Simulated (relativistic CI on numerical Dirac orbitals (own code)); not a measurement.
Radial Dirac CI calculation of Ne⁵⁺.

Command:

```sh
python run_levels.py task.json out
```

Input:

```
atom Ne  Z=10  charge=5  electrons=5
nucleus A=20  rms_radius_fm=3.0055
hamiltonian dirac-coulomb  breit=on  qed=off  c_scale=1
orbitals kli  potential=per-configuration
slater_scale 1
correlation none
mixing on
grid step=0.0125 r_max=10.01
scf mixing=0.4 start=green max_iterations=150 tolerance=2e-08 node_fill=0.05
configurations
  [He] 2s2 2p
end
```

Output:

```
SCF 1: [He] 2s2 2p
 iter      energy (Ha)   residual   last orbital (Ha)
    1      -115.282974   9.44e-01     -7.68571
    2      -115.813801   5.32e-01     -6.79305
    3      -116.050069   7.72e-02     -5.96077
    4      -116.054912   1.03e-02     -5.83299
    5      -116.055001   1.14e-04     -5.81199
    6      -116.055001   6.89e-05     -5.81196
    7      -116.055001   1.56e-06     -5.81180
    8      -116.055001   4.85e-07     -5.81179
    9      -116.055001   2.26e-08     -5.81180
   10      -116.055001   1.01e-08     -5.81180
orbital energies (Ha): 1s -37.4930  2s -6.5634  2p1/2 -5.8192  2p3/2 -5.8118
configuration averages (Ha): Dirac-Coulomb, Breit, QED
  2p                            -116.055001    0.014642    0.000000
levels: no., configuration, term, J, E (cm-1), weight
   1 2p                     2P*  1/2              0.0  1.00
   2 2p                     2P*  3/2           1332.5  1.00
lowest total energy -116.044407 Ha
end: converged
```

Against the reference input this run has: end of the grid at 10.01 bohr, QED terms off. The reference run ends at -116.033397 Ha with Breit and QED terms.
